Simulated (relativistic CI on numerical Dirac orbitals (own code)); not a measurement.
Radial Dirac CI calculation of Os²⁸⁺: levels, rates and radial parameters.

Command:

```sh
python run_levels.py task.json out
```

Input:

```
atom Os  Z=76  charge=28  electrons=48
nucleus A=192  rms_radius_fm=5.4126
hamiltonian dirac-coulomb  breit=on  qed=on  c_scale=1
orbitals kli  potential=per-configuration
slater_scale 1
correlation none
mixing on
configurations
  [Kr] 4d10 4f2
  [Kr] 4d9 4f3
  [Kr] 4d10 4f 5s
  [Kr] 4d8 4f4
  [Kr] 4d10 4f 5p
  [Kr] 4d10 5s2
  [Ar] 3d10 4s2 4p5 4d10 4f3
  [Kr] 4d10 5s 5p
  [Kr] 4d10 4f 5d
  [Kr] 4d10 5p2
end
```

Hardware: one thread of Neoverse-V2, on a shared host. Rates were computed among at most 60 levels.

(1) How large is the problem, and how long does it take?

## Answers

(1) 4910 determinants at the lowest M give 4910 levels; 78 SCF iterations in all; about 14 s of CPU and 0.31 GiB at the peak.
